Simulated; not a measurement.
Consider the cleavage of the Si–Si bond: `OB[SiH2][SiH2]F` + `CN[SiH2]O` → `CN([SiH2]O)[SiH2]F` + `OB[SiH3]`.

Isolated molecules relaxed with PBE0-D4/def2-TZVP; ΔE leaves out vibrations. CCSD(T)/CBS adds triple-zeta CCSD(T) − MP2 to the extrapolated MP2 energy (def2 sets, frozen cores). Each species was taken in one conformer, which may not be the lowest.

| level | ΔE (eV) |
| --- | --- |
| SCS-MP2/def2-TZVPP | -0.92 |
| MP2/def2-QZVPP | -0.91 |

**Question.** What does CCSD(T)/CBS give? (Estimate.)

**Answer.** Computed: -0.81 eV. The listed levels differ from it by -0.11, -0.10 eV.

Largest T1 diagnostic among the species: 0.014.

The D4 term adds −0.04 eV with B3LYP and −0.02 eV with PBE0; it sums over pairs of atoms, weighted by their polarisabilities, and B3LYP, whose exchange is more repulsive, gets the larger term. From PBE to PBE0 (25 % exact exchange), in def2-TZVPP and without D4, ΔE moves by −0.08 eV.

B3LYP here is the variant with VWN-RPA as its local correlation; programs differ in this.

CCSD(T)/CBS has its own doubt, a few kJ/mol and more with outer-core shells, so smaller differences from it don't rank the levels.

Wall times of runs on species here: PBE0-D4/def2-TZVP vibrational analysis (3 runs), 57 s to 2.9 min each. They ran on 2 threads of Arm Neoverse V1 or Arm Neoverse V2 (where recorded), plus one NVIDIA H100 GPU for one of the runs. Some shared hosts and GPUs; development build.
